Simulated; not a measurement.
Reactions of C$_{4}$H$_{7}$B (`BC=C1CC1`).

Isolated molecules relaxed with PBE0-D4/def2-TZVP; ΔE leaves out vibrations. CCSD(T)/CBS adds triple-zeta CCSD(T) − MP2 to the extrapolated MP2 energy (def2 sets, frozen cores). This one scheme is used for every species. Functionals use def2-TZVPP. For Ga outer-core shells are correlated without core-valence functions, which leaves a few kJ/mol of doubt a bond. Scalar relativity is left out up to krypton. Each species was taken in one conformer, which may not be the lowest.

```tsv
reaction	r2SCAN-D4 (kcal/mol)	HF/CBS(def2) (kcal/mol)
`BC=C1CC1` + `CC(C)(C)C` → `BC(C)(C)C` + `CC=C1CC1`	10.3	11.0
`BC=C1CC1` + `[OH][GaH2]` → `B[O][GaH2]` + `C=C1CC1`	-23.5	-27.7
`BC=C1CC1` + `O[SiH]([SiH3])Cl` → `BO[SiH]([SiH3])Cl` + `C=C1CC1`	-22.7	-25.9
`BC=C1CC1` + `[SiH3]N[SiH3]` → `BN([SiH3])[SiH3]` + `C=C1CC1`	-21.1	-20.1
`BC=C1CC1` + `CCCCl` → `BCCCl` + `CC=C1CC1`	6.3	6.0
`BC=C1CC1` + `CCN[SiH3]` → `BN([SiH3])CC` + `C=C1CC1`	-25.9	-23.5
`BC=C1CC1` → `BC(C)=C=C`	-7.0	-8.7
`BC=C1CC1` + `SBS` → `BSBS` + `C=C1CC1`	-10.0	-9.1
`BC=C1CC1` + `CO[SiH2]S` → `BO[SiH2]S` + `CC=C1CC1`	-40.1	-40.4
`BC=C1CC1` → `C#CB(C)C`	-27.2	-30.1
```

Problem. Give the CCSD(T)/CBS values in the same order. (An estimate is asked.)

Solution. The program gave: 10.0, -23.9, -24.0, -22.5, 5.8, -27.4, -7.8, -11.1, -41.5, -31.1 kcal/mol.

Largest T1 diagnostic: 0.016, for `B[O][GaH2]`.

Wall-clock times of runs on species here: PBE0-D4/def2-TZVP vibrational analysis (16 runs), 42 s to 7.2 min each. They ran on 2 to 4 threads of various AMD EPYC, Arm Neoverse and Intel Xeon processors (where recorded), plus one NVIDIA H100 GPU for one of the runs. Some shared hosts and GPUs; development build.
